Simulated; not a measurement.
Results of a calculation; reference values are marked as such.
The nobelium ion No13+, 89 electrons, occupied as [Hg] 5f7 6p2. Level of theory: Dirac Kohn-Sham, LB94 model potential, spin-unpolarised, spherical densities, finite nucleus; open shells fill j = l - 1/2 first; Fermi nuclear charge, rms radius 5.9 fm (estimated from 0.836 A^(1/3) + 0.57 fm) (a radial shooting solver on a logarithmic mesh with Libxc functionals).

Radial electron density D(r) = 4 pi r^2 rho(r):

| r (bohr) | D(r) (e/bohr) |
|---|---|
| 0.001773 | 76.42 |
| 0.002365 | 99.75 |
| 0.003154 | 125.0 |
| 0.004173 | 147.9 |
| 0.005566 | 164.8 |
| 0.007364 | 169.8 |
| 0.009822 | 162.2 |
| 0.0131 | 149.4 |
| 0.01733 | 147.9 |
| 0.02312 | 168.5 |
| 0.03059 | 196.4 |
| 0.0408 | 198.8 |
| 0.05441 | 172.6 |
| 0.072 | 171.4 |
| 0.09603 | 200.0 |
| 0.1281 | 177.3 |
| 0.1695 | 133.4 |
| 0.226 | 148.3 |
| 0.2991 | 131.0 |
| 0.3989 | 70.44 |
| 0.532 | 53.97 |
| 0.7039 | 44.73 |
| 0.9388 | 24.53 |
| 1.252 | 8.984 |
| 1.657 | 1.675 |
| 2.21 | 0.09137 |
| 2.924 | 0.001127 |

D(r) has 4 maxima, at r = 0.00713, 0.0359, 0.102, 0.247 bohr, and minima at 0.0155, 0.0633, 0.178 bohr, inside which lie 2.14, 10.77, 30.29 electrons.

The run behind this took 0.19 s of wall time on one thread (processor not recorded).
